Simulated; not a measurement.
Isolated molecules relaxed with PBE0-D4/def2-TZVP; ΔE leaves out vibrations. CBS: MP2 limit from def2 TZ/QZ plus the TZ coupled-cluster correction, frozen cores. DFT in def2-TZVPP. B3LYP here is the variant with VWN-RPA as its local correlation; programs differ in this. Each species was taken in one conformer, which may not be the lowest.

`C[SiH](Cl)[SiH2]F` + `ClB1C=C1` → `F[SiH2][SiH](Cl)Cl` + `CB1C=C1`  (redistribution)

`C[SiH](Cl)[SiH2]F`:

Z-matrix (Å, degrees):
```
C
Si 1 1.861
H 1 1.094 2 109.8
H 1 1.092 2 110.9 3 119.8
H 1 1.092 2 110.6 3 -119.6
Cl 2 2.073 1 109.7 3 -179.6
Si 2 2.345 1 113.7 3 -64.0
H 2 1.486 1 110.7 3 62.7
F 7 1.609 2 110.1 1 59.0
H 7 1.485 2 111.3 1 178.8
H 7 1.487 2 110.2 1 -59.7
```

`ClB1C=C1`:

```xyz
6

Cl    1.585   -1.495   -1.314
B     0.509   -0.480   -0.422
C    -0.674   -0.257    0.408
C     0.076    0.820    0.087
H    -1.570   -0.475    0.973
H     0.074    1.887    0.269
```

`F[SiH2][SiH](Cl)Cl`:

Z-matrix (Å, degrees):
```
Si
Si 1 2.343
F 1 1.602 2 110.0
H 1 1.485 2 110.0 3 -119.3
H 1 1.483 2 109.2 3 119.3
Cl 2 2.054 1 105.5 3 -180.0
Cl 2 2.048 1 110.0 3 -61.6
H 2 1.480 1 116.3 3 60.8
```

`CB1C=C1`:

```xyz
9

C    -0.176    1.256    0.748
B    -0.005   -0.079   -0.023
C     0.653   -1.373   -0.276
C    -0.345   -1.017   -1.107
H     0.446    2.019    0.265
H    -1.203    1.627    0.723
H     0.153    1.191    1.787
H     1.335   -2.202   -0.146
H    -0.856   -1.422   -1.971
```

**Question.** Is it downhill or uphill in electronic energy at CCSD(T)/CBS, and by how much? (Best estimate.)

**Answer.** The calculation gave: Downhill: ΔE = -5.5 kcal/mol.

**Question.** What do these levels give: PBE0-D4, B3LYP-D4, CAM-B3LYP-D4, r2SCAN, PBE0, B3LYP, r2SCANh, r2SCAN0, MP2/def2-SVP, SCS-MP2/def2-TZVPP, CCSD(T)/def2-TZVPP, MP2/CBS(def2)? (Best estimate.)

**Answer.** Computed: PBE0-D4 -5.1, B3LYP-D4 -5.5, CAM-B3LYP-D4 -5.5, r2SCAN -5.3, PBE0 -5.2, B3LYP -5.5, r2SCANh -5.4, r2SCAN0 -5.5, MP2/def2-SVP -1.8, SCS-MP2/def2-TZVPP -5.0, CCSD(T)/def2-TZVPP -4.5, MP2/CBS(def2) -5.8 kcal/mol.

Largest T1 diagnostic among the species: 0.011.

At CCSD(T), def2-SVP lies +3.8 kcal/mol from the extrapolated value and def2-TZVPP +0.9 kcal/mol. In def2-TZVPP, CCSD(T) changes the Hartree–Fock value by +1.9 kcal/mol (the triples alone add +0.3 kcal/mol) and MP2 changes it by +1.5 kcal/mol.

Wall-clock times of runs on species here (6 to 11 atoms): CCSD(T)/def2-SVP single point (4 runs), 0.9 to 6.5 s each; PBE0-D4/def2-TZVPP single point (4 runs), 1.9 to 4.8 s each; CAM-B3LYP-D4/def2-TZVPP single point (4 runs), 2.1 to 6 s each; PBE0-D4/def2-TZVP relaxation (4 runs), 9.5 to 37 s each; CCSD(T)/def2-TZVPP single point (4 runs), 6.5 s to 3.8 min each; PBE0-D4/def2-TZVP vibrational analysis (4 runs), 21 s to 3.8 min each. They ran on 2 to 4 threads of various Arm Neoverse and Intel Xeon processors. The hosts were shared, so the times are rough. The program was a development build.
